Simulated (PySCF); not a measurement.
Species: [W(CCH)(CO)5]-, C7HO5W (charge -1 and singlet state).
Bonds: W1–C2, W1–C5, W1–C7, W1–C9, W1–C11, W1–C13, C2–C3, C5–O6, C7–O8, C9–O10, C11–O12, C13–O14. Hydrogens: H4 on C3.

Method: PySCF, PBE0-D3(BJ)/def2-SVP geometry optimisation, gas phase, def2 core potentials past Kr.

(1) How far are the bound atoms from W1?

(2) List the angles at W1.

(3) What is the shape at W1?

(4) What are the other bond lengths?

(5) Give some angles away from the centre.

Answers

(1) 6 atoms: C5 2.019 Å, C11 2.056 Å, C7 2.056 Å, C9 2.056 Å, C13 2.056 Å, C2 2.208 Å. The nearest atom not counted as bound is O6, at 3.18 Å.

(2) 
```csv
angle,degrees,distance of the outer atoms (Å)
C2–W1–C5,179.9,4.23
C7–W1–C9,176.4,4.11
C11–W1–C13,176.2,4.11
C5–W1–C11,91.9,2.93
C5–W1–C13,91.9,2.93
C5–W1–C7,91.8,2.93
C5–W1–C9,91.8,2.93
C9–W1–C11,90.0,2.91
C9–W1–C13,90.0,2.91
C7–W1–C13,89.9,2.91
C7–W1–C11,89.9,2.91
C2–W1–C7,88.2,2.97
C2–W1–C11,88.1,2.97
C2–W1–C9,88.1,2.97
C2–W1–C13,88.1,2.97
```

(3) Octahedral: the three widest angles are 179.9°, 176.4° and 176.2°, the others run from 88.1° to 91.9°. The W–C distances aren't all alike: 2.019 to 2.208 Å.

(4) C2–C3 1.230 Å; C5–O6 1.162 Å; C7–O8 and 3 like bonds 1.151 Å. (A selection.)

(5) W1–C2–C3 179.9°, W1–C5–O6 179.9°, W1–C7–O8 179.9°.

Point group: C4v (every atom within 0.08 Å of its image). Charge -1, singlet. The geometry's basis has no diffuse functions, a weakness for an anion. PBE0-D3(BJ)/def2-SVP frequencies: not computed here.

On one thread, Arm Neoverse N1 (aarch64), shared host with 64 logical CPUs at a one-minute load of 62, this took 9.3 min wall and 1.2 GiB of memory at its peak. These figures are those of the optimisation.
